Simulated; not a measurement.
Results of a calculation; reference values are marked as such.
Removal energies from the dubnium ion Db7+, [Rn] 5f12, by Delta-SCF beside the eigenvalue of the level emptied. Code: a radial shooting solver on a logarithmic mesh with Libxc functionals. Model: scalar-relativistic Kohn-Sham, LDA (Slater exchange, Perdew-Wang correlation), spin-polarised, spherical densities, finite nucleus; Fermi nuclear charge, rms radius of each element as measured or else 0.836 A^(1/3) + 0.57 fm. Open shells are filled with parallel spins first.

removed from          final configuration  Delta-SCF (eV)  -eigenvalue (eV)
5f                              [Rn] 5f11          129.53            118.52
6p                          [Hg] 5f12 6p5          132.27            124.23
6s            [Xe] 4f14 5d10 5f12 6s1 6p6          185.14            175.84
5d             [Xe] 4f14 5d9 5f12 6s2 6p6          290.97            278.82

Time and hardware: 5 timed runs behind this needed 0.3 to 0.32 s of wall time each (median 0.31 s), on one thread (processor not recorded).
